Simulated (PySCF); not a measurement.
AsF₂H₄In, neutral, multiplicity 1. Atoms are numbered in the order given.

```xyz
8

In     0.5532     0.8850     0.2211
H      2.1558     1.2228    -0.2567
F     -0.0437     0.7238     2.0925
F     -1.0488     1.2645    -0.8950
As    -0.5023    -1.6899    -0.5724
H     -0.7609    -1.8337    -2.0567
H     -1.9421    -1.7410    -0.1173
H     -0.1515    -3.1422    -0.2938
```
Charge 0, spin multiplicity 1.

Coordinates come from a B3LYP-D3(BJ)/def2-SVP optimisation. The structure was generated by enumeration; whether it is a known compound was not checked. The def2 effective core potentials stand for the cores of In; spin–orbit coupling is left out.

The numbers are results of B3LYP-D3(BJ)/def2-SVP (PySCF), not measurements.

Frequencies are harmonic and unscaled.

```json
[
 {"mode": "1", "ν (cm⁻¹)": "47", "IR (km/mol)": "0.6", "Raman (Å⁴/amu)": "0.4", "depolarisation": "0.63", "moving atoms (share of kinetic energy)": "F 80 %, As 10 %"},
 {"mode": "2", "ν (cm⁻¹)": "86", "IR (km/mol)": "17.1", "Raman (Å⁴/amu)": "1.0", "depolarisation": "0.74", "moving atoms (share of kinetic energy)": "F 67 %, As 21 %, H 10 %"},
 {"mode": "3", "ν (cm⁻¹)": "112", "IR (km/mol)": "2.3", "Raman (Å⁴/amu)": "0.1", "depolarisation": "0.45", "moving atoms (share of kinetic energy)": "H 82 %, F 9 %"},
 {"mode": "4", "ν (cm⁻¹)": "118", "IR (km/mol)": "29.7", "Raman (Å⁴/amu)": "1.0", "depolarisation": "0.26", "moving atoms (share of kinetic energy)": "In 41 %, As 40 %, F 11 %, H 8 %"},
 {"mode": "5", "ν (cm⁻¹)": "150", "IR (km/mol)": "20.1", "Raman (Å⁴/amu)": "0.6", "depolarisation": "0.72", "moving atoms (share of kinetic energy)": "F 77 %, In 13 %, H 10 %"},
 {"mode": "6", "ν (cm⁻¹)": "270", "IR (km/mol)": "4.2", "Raman (Å⁴/amu)": "2.0", "depolarisation": "0.71", "moving atoms (share of kinetic energy)": "H 91 %"},
 {"mode": "7", "ν (cm⁻¹)": "307", "IR (km/mol)": "0.6", "Raman (Å⁴/amu)": "2.4", "depolarisation": "0.74", "moving atoms (share of kinetic energy)": "H 90 %"},
 {"mode": "8", "ν (cm⁻¹)": "417", "IR (km/mol)": "104.8", "Raman (Å⁴/amu)": "22.5", "depolarisation": "0.63", "moving atoms (share of kinetic energy)": "H 93 %"},
 {"mode": "9", "ν (cm⁻¹)": "421", "IR (km/mol)": "139.8", "Raman (Å⁴/amu)": "24.8", "depolarisation": "0.63", "moving atoms (share of kinetic energy)": "H 94 %"},
 {"mode": "10", "ν (cm⁻¹)": "575", "IR (km/mol)": "31.1", "Raman (Å⁴/amu)": "8.2", "depolarisation": "0.08", "moving atoms (share of kinetic energy)": "F 87 %, In 12 %"},
 {"mode": "11", "ν (cm⁻¹)": "599", "IR (km/mol)": "41.1", "Raman (Å⁴/amu)": "6.0", "depolarisation": "0.34", "moving atoms (share of kinetic energy)": "F 84 %, In 14 %"},
 {"mode": "12", "ν (cm⁻¹)": "910", "IR (km/mol)": "94.7", "Raman (Å⁴/amu)": "11.9", "depolarisation": "0.70", "moving atoms (share of kinetic energy)": "H 96 %"},
 {"mode": "13", "ν (cm⁻¹)": "1010", "IR (km/mol)": "11.7", "Raman (Å⁴/amu)": "37.1", "depolarisation": "0.75", "moving atoms (share of kinetic energy)": "H 99 %"},
 {"mode": "14", "ν (cm⁻¹)": "1012", "IR (km/mol)": "10.6", "Raman (Å⁴/amu)": "38.8", "depolarisation": "0.75", "moving atoms (share of kinetic energy)": "H 99 %"},
 {"mode": "15", "ν (cm⁻¹)": "1848", "IR (km/mol)": "96.4", "Raman (Å⁴/amu)": "243.0", "depolarisation": "0.20", "moving atoms (share of kinetic energy)": "H 99 %"},
 {"mode": "16", "ν (cm⁻¹)": "2233", "IR (km/mol)": "91.6", "Raman (Å⁴/amu)": "355.5", "depolarisation": "0.16", "moving atoms (share of kinetic energy)": "H 99 %"},
 {"mode": "17", "ν (cm⁻¹)": "2271", "IR (km/mol)": "36.7", "Raman (Å⁴/amu)": "186.7", "depolarisation": "0.36", "moving atoms (share of kinetic energy)": "H 99 %"},
 {"mode": "18", "ν (cm⁻¹)": "2291", "IR (km/mol)": "27.5", "Raman (Å⁴/amu)": "148.4", "depolarisation": "0.61", "moving atoms (share of kinetic energy)": "H 99 %"}
]
```
